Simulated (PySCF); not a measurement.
Below is a simulated gas-phase C 1s photoelectron spectrum of `C([SiH2]CC[SiH3])F`.

Every computed line was given a Gaussian of 0.6 eV full width at half maximum and an area set by the number of equivalent atoms; the highest printed point is 100. Level of theory: PySCF, delta-SCF UKS SCAN, pcX-2 on the ionised atom, pcseg-1 elsewhere, spin-free X2C.

binding energy (eV), intensity and a bar:
```
    289.5          0 
    289.6          2 
    289.7          4 #
    289.8         11 ###
    289.9         23 #######
    290.0         42 #############
    290.1         65 ####################
    290.2         87 ##########################
    290.3        100 ##############################
    290.4         99 ##############################
    290.5         83 #########################
    290.6         60 ##################
    290.7         38 ###########
    290.8         20 ######
    290.9          9 ###
    291.0          4 #
    291.1          1 
    291.2          0 
    291.3          0 
    291.4          0 
    291.5          0 
    291.6          0 
    291.7          1 
    291.8          2 #
    291.9          5 ##
    292.0         11 ###
    292.1         20 ######
    292.2         32 #########
    292.3         43 #############
    292.4         50 ###############
    292.5         50 ###############
    292.6         43 #############
    292.7         31 #########
    292.8         20 ######
    292.9         11 ###
    293.0          5 #
    293.1          2 #
    293.2          1 
    293.3          0
```

Task: How many maxima does the curve show, and how many computed lines lie under it?

Result: The curve has 2 maxima (at 290.3 and 292.4 eV). Under it lie 3 lines from 3 inequivalent carbon sites. At this width some lines have no maximum of their own.

Task: Decompose the envelope and assign each component. Numbering: `[F:1][CH2:2][SiH2:3][CH2:4][CH2:5][SiH3:6]`.

Result: 
```tsv
position (eV)	relative area	line	atoms	environment
290.32	1	C 1s	C4	sp3 carbon bound to silicon
290.36	1	C 1s	C5	sp3 carbon bound to silicon
292.45	1	C 1s	C2	sp3 C–F carbon
```

Task: What are the centre and the root-mean-square width of the whole band?

Result: The area-weighted mean of the lines is 291.04 eV. Their own spread about it is 0.99 eV (rms) and each Gaussian has σ = 0.6/2.355 = 0.25 eV; the variances add, which gives 1.03 eV.

The listed C 1s values span 2.13 eV, from C4 (bonded to C, 2 H and Si) to C2 (bonded to F, 2 H and Si). Summing the Pauling electronegativity differences to the bonded atoms, each weighted by its formal bond order, gives -1.35 for the lowest site and +0.08 for the highest; no listed site has a larger sum than the highest. The values 290.32 and 290.36 eV lie too close for their order to be trusted.

Shake-up satellites, vibrational structure and lifetime widths aren't simulated. Isolated species at its PBE0-D3(BJ)/def2-SVP geometry (one conformer only).

The values belong to the conformer `[F:1][CH2:2][SiH2:3][CH2:4][CH2:5][SiH3:6]`: F1–C2–Si3–C4 -55°, C2–Si3–C4–C5 176°, Si3–C4–C5–Si6 -179°.

Run time: the PySCF run behind this (17 atoms in its input) took 82 s of wall time on one thread (processor not recorded).
